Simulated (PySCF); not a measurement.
Input for PySCF:
```python
from pyscf import gto, scf

mol = gto.Mole()
mol.atom = '''
    F    -0.02102198    1.09099780   -0.29497178
    O     0.15918872    0.00284033    0.49466221
    F    -0.05000597   -1.09574117   -0.27308818
    H    -0.63425824    0.01996772    1.15524200
'''
mol.basis = '3-21g'
mol.charge = 1
mol.verbose = 4
mol.symmetry = True
mol.build()

mf = scf.RHF(mol)
mf.kernel()
mf.analyze()
```

Problem. What does this run give for the HOMO-LUMO gap, total energy, nuclear repulsion energy, number of basis functions, HOMO energy?

Solution. 
The HOMO-LUMO gap is 20.59 eV and the total energy comes out as -272.1671 Eh. The nuclear repulsion energy comes out as 84.8759 Eh and the number of basis functions is 29. The HOMO energy comes out as -25.98 eV.
